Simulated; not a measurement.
Relaxation of a periodic cell of 34 atoms, H23NO10 (contents 10 H2O + 1 NH3, density as packed 1.07 g/cm³ with natural masses), to a largest force component of 0.3 eV/Å in at most 15 steps.

Theory: DFT PBE-D3(BJ), scalar-relativistic, plane waves, PAW. Settings: accuracy low, cutoff 420 eV, k mesh 1x1x1, fermi-dirac smearing 0.05 eV, no spin polarisation.

```xyz
34
Lattice="6.7321 0.0000 0.0000 0.0000 6.7321 0.0000 0.0000 0.0000 6.7321" Properties=species:S:1:pos:R:3
O 2.095 5.004 5.630
H 1.411 4.482 5.186
H 2.621 5.369 4.903
O 0.830 2.775 1.900
H 0.104 2.567 2.506
H 0.794 3.739 1.812
O 4.389 2.283 6.083
H 3.536 1.849 6.230
H 4.208 3.219 6.254
O 2.355 0.297 2.769
H 2.680 0.620 1.916
H 2.614 -0.636 2.781
O 6.025 6.594 1.473
H 5.331 6.346 2.102
H 5.599 7.248 0.900
O 5.370 5.650 5.973
H 4.549 5.843 5.497
H 5.673 4.814 5.589
O 1.243 1.393 4.932
H 0.857 1.889 5.669
H 2.175 1.656 4.935
O 3.773 4.432 3.039
H 3.338 3.603 2.789
H 4.537 4.484 2.446
O 4.854 1.991 2.678
H 4.494 2.157 3.562
H 4.199 1.412 2.263
O 6.837 5.832 3.755
H 6.045 6.371 3.612
H 6.492 4.990 4.085
N 1.563 6.701 0.422
H 1.643 5.705 0.611
H 0.750 6.814 -0.177
H 2.371 6.951 -0.141
```

Question: Where does it end, and by what steps?

Answer: The run ended unconverged. Limits of this set-up: coarse k mesh, low accuracy level. After 14 steps the energy has fallen by 6.614 eV; H14 moved furthest, 1.43 Å.

```
step  energy less start (eV)  largest force component (eV/Å)  accepted
   0                  0.0000                           1.980       yes
   1                 -1.3012                           1.567       yes
   2                 -2.2835                           2.635       yes
   3                 -3.2138                           1.381       yes
   4                 -3.8360                           1.274       yes
   5                 -4.3685                           1.571       yes
   6                 -4.7971                           1.333       yes
   7                 -5.0960                           1.053       yes
   8                 -5.3898                           0.767       yes
   9                 -5.6678                           1.042       yes
  10                 -5.9407                           0.857       yes
  11                 -6.1402                           0.627       yes
  12                 -6.3239                           0.529       yes
  13                 -6.4942                           0.501       yes
  14                 -6.6141                           0.947       yes
```

```xyz
34
Lattice="6.7321 0.0000 0.0000 0.0000 6.7321 0.0000 0.0000 0.0000 6.7321" Properties=species:S:1:pos:R:3
O 2.184 4.142 5.076
H 1.412 4.415 4.520
H 2.802 4.892 5.021
O 0.768 3.118 1.342
H 0.245 2.296 1.507
H 0.612 3.664 2.146
O 3.921 2.478 6.439
H 3.396 1.962 7.076
H 3.238 3.010 5.968
O 2.545 0.381 3.118
H 2.294 0.324 2.127
H 3.066 -0.450 3.204
O 5.953 7.213 1.588
H 5.339 7.771 2.120
H 5.516 7.068 0.710
O 4.860 5.735 5.875
H 5.333 6.055 5.055
H 5.365 4.937 6.120
O 0.613 1.492 5.160
H 0.911 2.318 5.584
H 1.281 1.302 4.467
O 4.241 4.730 2.817
H 4.185 3.757 3.045
H 4.306 4.750 1.844
O 4.572 2.111 3.428
H 4.925 2.035 4.337
H 3.739 1.558 3.421
O 6.851 5.082 3.495
H 7.102 5.908 3.035
H 5.903 4.943 3.225
N 2.026 6.502 0.540
H 1.551 5.600 0.650
H 1.426 7.059 -0.083
H 2.874 6.289 0.009
```

Time of the run: 36 s on 1 CPU thread of a shared host.
